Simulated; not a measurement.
Species: In4+. Configuration: [Ar] 3d10 4s1 4p6 4d9 5p1 (not the ground configuration). Method: Dirac Kohn-Sham, XLYP, spin-unpolarised, spherical densities, finite nucleus; open shells are shared between the two j in proportion to 2j + 1; Fermi nuclear charge, rms radius 4.6156 fm; computed with a radial shooting solver on a logarithmic mesh with Libxc functionals.

Unscreened Slater integrals over Kohn-Sham orbitals (hartree). Large and small components are both included. Empty in this configuration: 5s1/2.

integral,value
"F0(5p3/2,5p3/2)",0.38623
"F2(5p3/2,5p3/2)",0.21096
"F0(5p3/2,5p1/2)",0.39106
"G2(5p3/2,5p1/2)",0.21294
"F0(5p3/2,4d5/2)",0.47503
"F2(5p3/2,4d5/2)",0.14662
"G1(5p3/2,4d5/2)",0.050240
"G3(5p3/2,4d5/2)",0.046632
"F0(5p3/2,4d3/2)",0.47571
"F2(5p3/2,4d3/2)",0.14529
"G1(5p3/2,4d3/2)",0.048874
"G3(5p3/2,4d3/2)",0.045643
"F0(5p3/2,5s1/2)",0.41116
"G1(5p3/2,5s1/2)",0.27400
"F0(5p1/2,5p1/2)",0.39616
"F0(5p1/2,4d5/2)",0.48557
"G3(5p1/2,4d5/2)",0.050724
"F0(5p1/2,4d3/2)",0.48629
"G1(5p1/2,4d3/2)",0.054249
"F0(5p1/2,5s1/2)",0.41746
"G1(5p1/2,5s1/2)",0.28444
"F0(4d5/2,4d5/2)",0.83713
"F2(4d5/2,4d5/2)",0.42416
"F4(4d5/2,4d5/2)",0.28082
"F0(4d5/2,4d3/2)",0.84138
"F2(4d5/2,4d3/2)",0.42620
"G2(4d5/2,4d3/2)",0.42589
"G4(4d5/2,4d3/2)",0.28200
"F0(4d5/2,5s1/2)",0.53414
"G2(4d5/2,5s1/2)",0.078233
"F0(4d3/2,4d3/2)",0.84571
"F2(4d3/2,4d3/2)",0.42835
"F0(4d3/2,5s1/2)",0.53505
"G2(4d3/2,5s1/2)",0.076179
"F0(5s1/2,5s1/2)",0.44404

The calculation behind this took 0.24 s on one thread (processor not recorded).
